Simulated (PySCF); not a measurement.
PySCF input for C4H4BN, SMILES C#CB1C=NC1, B3LYP-D3(BJ)/def2-SVP. Coordinates come from a B3LYP-D3(BJ)/def2-SVP optimisation. This is a generated structure with no PubChem entry under its InChIKey; it may be hypothetical.

```python
import numpy as np
from pyscf import gto, scf, dft, df
from pyscf.hessian import thermo

mol = gto.M(
    atom='''
    C     2.71540398   -0.01002797    0.30870455
    C     1.52102085   -0.10370234    0.08195398
    B     0.04645054   -0.26061262   -0.22146614
    C    -0.96153824    0.61475863   -0.99514525
    N    -1.77619060    0.51610046    0.01745495
    C    -1.20125911   -0.73736190    0.64201202
    H     3.76812583    0.07272754    0.50919187
    H    -1.07253067    1.37195407   -1.78095142
    H    -1.76191716   -1.61266029    0.28926531
    H    -1.17436133   -0.72366014    1.74248843
    ''',
    basis='def2-SVP',
    charge=0,
    spin=0,
    max_memory=1600,
    verbose=3,
)
mf = dft.RKS(mol, xc='b3lyp').density_fit(auxbasis='def2-universal-jkfit')
mf.disp = 'd3bj'
mf.grids.level = 3
mf.conv_tol = 1e-11
mf.max_cycle = 100
mf.kernel()

# [left out here: the lines that compute and print the analytic Hessian (its translational invariance restored by hand, since the grid's response is missing), thermochemistry and intensities]
```

It prints:

```
converged SCF energy = -234.150390948751

WARN: DFTD3 does not support analytical Hessian, using finite difference


WARN: Mole.unit (angstrom) is changed to Bohr

Mode                                 0                   1                   2
Irrep
Freq [cm^-1]                      120.0654            160.9957            266.2172
Reduced mass [au]                   5.7016              3.4621              4.6829
Force const [Dyne/A]                0.0484              0.0529              0.1955
Char temp [K]                     172.7474            231.6370            383.0273
Normal mode                   x     y     z       x     y     z       x     y     z
       0   C                 0.07 -0.09 -0.04   -0.02 -0.08  0.12    0.01  0.07  0.05
       1   C                 0.05  0.05  0.04    0.00  0.04 -0.08    0.06 -0.16 -0.11
       2   B                 0.03  0.11  0.07    0.01  0.06 -0.10    0.03 -0.02 -0.01
       3   C                -0.01  0.03  0.03   -0.09 -0.01 -0.04    0.01  0.06  0.06
       4   N                -0.13 -0.08 -0.08   -0.00 -0.02  0.04   -0.09 -0.02 -0.03
       5   C                 0.01  0.03  0.01    0.10  0.02  0.02   -0.00  0.05  0.02
       6   H                 0.10 -0.21 -0.11   -0.05 -0.18  0.28   -0.03  0.27  0.18
       7   H                -0.03  0.00  0.01   -0.20 -0.04 -0.05    0.03  0.07  0.06
       8   H                 0.15 -0.07  0.02    0.11 -0.01  0.10    0.02 -0.01  0.11
       9   H                -0.07  0.07  0.01    0.21  0.06  0.02    0.02  0.12  0.02
Mode                                 3                   4                   5
Irrep
Freq [cm^-1]                      460.6015            495.5295            597.6875
Reduced mass [au]                   3.3343              3.0389              4.5802
Force const [Dyne/A]                0.4168              0.4396              0.9640
Char temp [K]                     662.7030            712.9567            859.9393
Normal mode                   x     y     z       x     y     z       x     y     z
       0   C                 0.05 -0.01  0.04    0.07  0.02  0.00    0.11  0.00  0.01
       1   C                 0.07  0.08 -0.16    0.06 -0.11  0.08    0.07  0.07  0.06
       2   B                 0.00  0.01  0.07    0.01  0.08  0.01    0.03 -0.14 -0.12
       3   C                 0.01 -0.07  0.02   -0.11 -0.05 -0.05   -0.06  0.01  0.02
       4   N                 0.00  0.03  0.03   -0.00  0.05  0.05   -0.04  0.01  0.02
       5   C                -0.11 -0.02  0.00    0.00  0.01 -0.05   -0.08  0.02 -0.02
       6   H                 0.02 -0.08  0.20    0.07  0.15 -0.07    0.12 -0.07 -0.03
       7   H                 0.05 -0.11 -0.03   -0.26 -0.17 -0.16   -0.07  0.04  0.05
       8   H                -0.05  0.03 -0.21    0.06  0.06 -0.26   -0.26  0.06  0.16
       9   H                -0.31 -0.16  0.01   -0.08 -0.19 -0.05    0.06  0.11 -0.02
Mode                                 6                   7                   8
Irrep
Freq [cm^-1]                      691.4193            760.1903            785.5977
Reduced mass [au]                   1.3138              2.8577              1.3360
Force const [Dyne/A]                0.3700              0.9730              0.4858
Char temp [K]                     994.7984           1093.7446           1130.3003
Normal mode                   x     y     z       x     y     z       x     y     z
       0   C                 0.01  0.08 -0.10   -0.04 -0.00 -0.00    0.02 -0.10 -0.08
       1   C                -0.01 -0.04  0.05   -0.03  0.03  0.00   -0.01  0.05  0.04
       2   B                -0.00  0.00 -0.00    0.05 -0.09 -0.00    0.00 -0.01 -0.00
       3   C                -0.00 -0.00 -0.00    0.03 -0.04  0.09    0.00 -0.00  0.00
       4   N                 0.00 -0.00  0.00   -0.11  0.10 -0.01   -0.01  0.00 -0.00
       5   C                 0.00  0.00 -0.00    0.09  0.02 -0.04    0.00  0.00 -0.00
       6   H                -0.08 -0.54  0.66   -0.03 -0.07 -0.04   -0.15  0.65  0.52
       7   H                -0.00 -0.00 -0.00    0.11 -0.32 -0.19    0.00 -0.01 -0.01
       8   H                 0.00 -0.00  0.00    0.14  0.06 -0.20    0.00  0.00 -0.01
       9   H                 0.00  0.00  0.00    0.15 -0.22 -0.04    0.01 -0.01 -0.00
Mode                                 9                  10                  11
Irrep
Freq [cm^-1]                      816.6046            919.1666            930.2207
Reduced mass [au]                   2.8838              1.3260              2.5234
Force const [Dyne/A]                1.1330              0.6601              1.2865
Char temp [K]                    1174.9122           1322.4761           1338.3805
Normal mode                   x     y     z       x     y     z       x     y     z
       0   C                 0.05  0.00  0.01    0.01  0.00  0.00   -0.02 -0.00 -0.00
       1   C                 0.04 -0.00 -0.02    0.01  0.00  0.01   -0.01 -0.01 -0.01
       2   B                -0.08  0.02  0.09   -0.01 -0.04  0.00    0.03  0.09  0.03
       3   C                -0.03  0.01 -0.05   -0.07 -0.08 -0.05    0.02 -0.11  0.05
       4   N                -0.03  0.10 -0.05   -0.03  0.05  0.00   -0.00 -0.02  0.06
       5   C                 0.03 -0.15  0.01    0.04  0.03  0.00   -0.04  0.05 -0.15
       6   H                 0.05  0.01  0.03    0.01 -0.00 -0.00   -0.03  0.01 -0.00
       7   H                 0.08  0.06 -0.03    0.42  0.48  0.42    0.21 -0.05  0.08
       8   H                -0.26 -0.06  0.25    0.33 -0.10 -0.12   -0.15 -0.03  0.22
       9   H                 0.38 -0.02  0.00   -0.08 -0.02  0.00    0.35  0.25 -0.16
Mode                                12                  13                  14
Irrep
Freq [cm^-1]                     1014.8828           1104.1278           1158.1378
Reduced mass [au]                   3.2797              1.2482              1.5529
Force const [Dyne/A]                1.9903              0.8966              1.2272
Char temp [K]                    1460.1904           1588.5941           1666.3024
Normal mode                   x     y     z       x     y     z       x     y     z
       0   C                -0.00 -0.00  0.00   -0.03 -0.00 -0.01    0.03  0.00  0.01
       1   C                 0.00  0.02 -0.03   -0.01 -0.01 -0.00    0.01  0.00  0.00
       2   B                -0.01 -0.13  0.17    0.07  0.03  0.02   -0.10  0.01 -0.03
       3   C                -0.04  0.04 -0.03   -0.02 -0.04  0.00    0.04  0.00 -0.01
       4   N                 0.04 -0.03 -0.01   -0.01 -0.03 -0.03    0.00 -0.06 -0.01
       5   C                 0.03  0.08 -0.09    0.08  0.02  0.02   -0.07  0.08  0.05
       6   H                -0.01 -0.02  0.03   -0.03 -0.00 -0.00    0.04  0.01  0.01
       7   H                -0.41  0.11  0.08    0.01  0.17  0.20    0.13  0.01 -0.01
       8   H                 0.08  0.04 -0.06   -0.62  0.52 -0.10    0.05  0.12 -0.21
       9   H                 0.16  0.04 -0.09   -0.09 -0.21  0.03    0.56 -0.46  0.04
Mode                                15                  16                  17
Irrep
Freq [cm^-1]                     1205.6197           1339.0635           1447.2785
Reduced mass [au]                   1.8611              2.7598              1.1771
Force const [Dyne/A]                1.5939              2.9156              1.4527
Char temp [K]                    1734.6183           1926.6142           2082.3116
Normal mode                   x     y     z       x     y     z       x     y     z
       0   C                -0.04 -0.00 -0.01   -0.05 -0.00 -0.01    0.01  0.00  0.00
       1   C                -0.01 -0.00  0.00   -0.01 -0.00 -0.01    0.00  0.00  0.00
       2   B                 0.14  0.03 -0.02    0.17 -0.02  0.05   -0.04  0.00 -0.00
       3   C                 0.04 -0.05  0.01   -0.09  0.08 -0.08    0.04 -0.01 -0.03
       4   N                -0.01  0.06 -0.05    0.01 -0.02  0.03   -0.02  0.00  0.02
       5   C                -0.09 -0.03  0.04   -0.06  0.00  0.02    0.04  0.06 -0.05
       6   H                -0.05 -0.00 -0.01   -0.06 -0.01 -0.01    0.01  0.00  0.00
       7   H                -0.50  0.17  0.30    0.38 -0.02 -0.28   -0.07  0.02  0.02
       8   H                 0.11 -0.16  0.05    0.00 -0.08  0.11   -0.03 -0.19  0.61
       9   H                 0.23 -0.18  0.04    0.12 -0.21  0.03   -0.30 -0.57 -0.02
Mode                                18                  19                  20
Irrep
Freq [cm^-1]                     1561.6251           2163.6229           3074.6291
Reduced mass [au]                   6.6230              6.0552              1.0595
Force const [Dyne/A]                9.5160             16.7009              5.9012
Char temp [K]                    2246.8309           3112.9717           4423.7067
Normal mode                   x     y     z       x     y     z       x     y     z
       0   C                -0.00 -0.00 -0.00   -0.16 -0.01 -0.03    0.00 -0.00  0.00
       1   C                 0.00  0.00  0.00    0.22  0.02  0.04    0.00  0.00  0.00
       2   B                 0.01 -0.02  0.01   -0.04 -0.00 -0.01   -0.00 -0.00  0.00
       3   C                 0.13  0.01 -0.15    0.00 -0.00  0.00   -0.00  0.00 -0.00
       4   N                -0.12 -0.01  0.13   -0.00 -0.00 -0.00    0.00 -0.00 -0.00
       5   C                 0.01 -0.02  0.01    0.00  0.00 -0.00    0.02  0.03 -0.05
       6   H                -0.00 -0.00 -0.00   -0.29 -0.02 -0.06    0.00 -0.00  0.00
       7   H                -0.12  0.12 -0.03    0.00 -0.01  0.01    0.00 -0.02  0.02
       8   H                -0.05  0.08 -0.13    0.00  0.00 -0.00   -0.27 -0.42 -0.20
       9   H                 0.01  0.15  0.01   -0.00  0.00 -0.00    0.03  0.02  0.80
Mode                                21                  22                  23
Irrep
Freq [cm^-1]                     3142.8485           3157.3180           3458.0627
Reduced mass [au]                   1.1086              1.0987              1.1572
Force const [Dyne/A]                6.4519              6.4529              8.1533
Char temp [K]                    4521.8592           4542.6777           4975.3823
Normal mode                   x     y     z       x     y     z       x     y     z
       0   C                 0.00 -0.00  0.00    0.00 -0.00  0.00    0.10  0.01  0.02
       1   C                 0.00  0.00 -0.00   -0.00 -0.00 -0.00   -0.03 -0.00 -0.01
       2   B                -0.00  0.00 -0.00    0.00 -0.00  0.00    0.00  0.00  0.00
       3   C                 0.00 -0.01  0.01   -0.01  0.06 -0.06    0.00 -0.00 -0.00
       4   N                 0.00  0.00  0.00   -0.00  0.00  0.00    0.00  0.00  0.00
       5   C                -0.03 -0.05 -0.07   -0.01 -0.01 -0.01    0.00 -0.00 -0.00
       6   H                 0.00  0.00  0.00    0.00  0.00  0.00   -0.90 -0.07 -0.17
       7   H                -0.01  0.08 -0.09    0.10 -0.65  0.68   -0.00  0.00  0.00
       8   H                 0.40  0.62  0.26    0.06  0.09  0.04   -0.00 -0.00  0.00
       9   H                 0.00  0.00  0.52    0.00  0.00  0.05   -0.00 -0.00  0.00
temperature 298.1500 [K]
pressure 101325.00 [Pa]
Rotational constants [GHz] 11.43622 2.33010 2.03197
Symmetry number 1
Zero-point energy (ZPE) 0.07024 [Eh]   184413.399 [J/mol]
                           tot       elec      trans        rot        vib
Entropy [J/mol/K]       317.061      0.000    162.903    109.568     44.590
Cv [J/mol/K]             84.979      0.000     12.472     12.472     60.036
Cp [J/mol/K]             93.294      0.000     20.786     12.472     60.036
Internal energy [J/mol]                      3718.434   3718.434 192305.498
Internal energy [Eh]   -234.07431  -234.15039
Enthalpy [J/mol]                             6197.391   3718.434 192305.498
Enthalpy [Eh]          -234.07337
Gibbs free energy [J/mol]                  -42372.161 -28949.196 179010.865
Gibbs free energy [Eh] -234.10937
mode   freq/cm-1   IR/(km/mol)
   1      120.07        13.551
   2      161.00         0.888
   3      266.22        25.061
   4      460.60         5.161
   5      495.53         7.699
   6      597.69         6.117
   7      691.42        39.636
   8      760.19        83.535
   9      785.60        20.506
  10      816.60        11.395
  11      919.17        12.327
  12      930.22         9.811
  13     1014.88        15.272
  14     1104.13        21.129
  15     1158.14        17.901
  16     1205.62        62.012
  17     1339.06        97.723
  18     1447.28         5.948
  19     1561.63         3.629
  20     2163.62        83.908
  21     3074.63        20.698
  22     3142.85         7.200
  23     3157.32        15.817
  24     3458.06        51.763
max |gradient| / (hartree/bohr): 3.187894279119445e-05
APT charges: [-0.1693 -0.3799  0.7698  0.0059 -0.4875  0.0222  0.2153  0.0254  0.0079
 -0.0099]
```

The calculation finished and met its thresholds.
